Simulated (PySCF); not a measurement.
F₃OW (SMILES [O]=[W+]([F])([F])[F]), charge +1, singlet, geometry from GFN2-xTB (such geometries of metal compounds can be far from the true shape) (the multiplicity is a formal guess) (core potentials on W); BLYP/def2-SVP in PySCF.

This input is right and runs as meant.

Here is a job for PySCF.
```python
from pyscf import gto, scf, dft

mol = gto.Mole()
mol.atom = '''
W 
O  1 1.671977
F  1 1.785684 2 113.419397
F  1 1.785684 2 113.419397 3 -120.000000
F  1 1.785684 2 113.419397 4 -120.000000
'''
mol.basis = 'def2-svp'
mol.ecp = {'W': 'def2-svp'}
mol.charge = 1
mol.spin = 0
mol.verbose = 4
mol.build()

mf = dft.RKS(mol)
mf.xc = 'blyp'
mf.kernel()
mf.analyze()
```

It converges to -441.40548 Eh.

Edit:
```diff
 mol.spin = 0
+mol.max_memory = 4
 mol.build()
```

Q: What does the program do after this edit?

A: max_memory was typed in GB, but PySCF reads MB. The program accepts it and gives the same energy as the correct input, -441.40548 Eh, so here the slip does no harm.

Edit:
```diff
 mf = dft.RKS(mol)
-mf.xc = 'blyp'
+mf0 = mf
+mf = mf0.density_fit(auxbasis='def2-universal-jkfit')
+mf0.xc = 'blyp'
 mf.kernel()
```

Q: Predict the outcome of the edited job.

A: xc was set on the first object after density_fit() had made a second one. The run ends without an error, but with the wrong result: -438.91857 Eh against -441.40548 Eh for the correct input (2.49 Eh). Signs: functional in use LDA,VWN in place of blyp.

Edit:
```diff
 mol.charge = 1
-mol.spin = 0
+mol.spin = 1
 mol.build()
```

Q: What happens when this is run?

A: spin was given the multiplicity 2S+1, but PySCF reads 2S. The program stops before any SCF cycle: `RuntimeError: Electron number 48 and spin 1 are not consistent`.

Edit:
```diff
 F  1 1.785684 2 113.419397 3 -120.000000
-F  1 1.785684 2 113.419397 4 -120.000000
+F  1 113.419397 2 1.785684 4 -120.000000
 '''
```

Q: What does the program do after this edit?

A: Distance and angle are swapped in row 5. The run doesn't converge: `SCF not converged.`.
